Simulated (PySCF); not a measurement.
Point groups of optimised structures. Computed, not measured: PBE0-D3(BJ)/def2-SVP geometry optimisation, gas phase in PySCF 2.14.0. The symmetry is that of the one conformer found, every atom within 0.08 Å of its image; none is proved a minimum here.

(1) What symmetry has `[O:1]=[C:2]([OH:3])[C:4]1[CH2:5][CH:6]=[CH:7][O:8]1` (doublet state) with O1–C2–O3–H 0°, O1–C2–C4–C5 -1°?

(2) What symmetry has `[CH2:1]=[CH:2][C:3](=[CH2:4])[CH:5]([Cl:6])[Cl:7]` with C1–C2–C3–C4 180°, C2–C3–C5–Cl6 63°?

(3) Point group, rotor type and polarity of `[CH2:1]=[CH:2][CH:3]1[CH2:4][SiH2:5][CH2:6]1` with C1–C2–C3–C4 125°, C2–C3–C4–Si5 98°, C3–C4–Si5–C6 16°, C4–Si5–C6–C3 -16°, C2–C3–C6–Si5 -98°?

## Answers

(1) Cs; asymmetric top; symmetry number 1; 2 operations, which sort the 13 atoms into 12 sets; dipole 2.44 D, in the ab plane, which is the mirror; A, B, C = 4929, 1608, 1221 MHz.

(2) Cs; asymmetric top; symmetry number 1; 2 operations, which sort the 13 atoms into 12 sets; dipole 1.87 D, in the ac plane, which is the mirror; A, B, C = 1848, 1469, 1355 MHz; heavy atoms equivalent by symmetry: Cl6/Cl7.

(3) Cs; near-prolate asymmetric top; symmetry number 1; 2 operations, which sort the 16 atoms into 13 sets; dipole 0.45 D, in the ac plane, which is the mirror; A, B, C = 6369, 1759, 1663 MHz.

Run times: 3 timed runs behind this (PBE0-D3(BJ)/def2-SVP geometry optimisation; inputs of 13 to 16 atoms) took 60 to 93 s of wall time each, on one thread (processor not recorded).
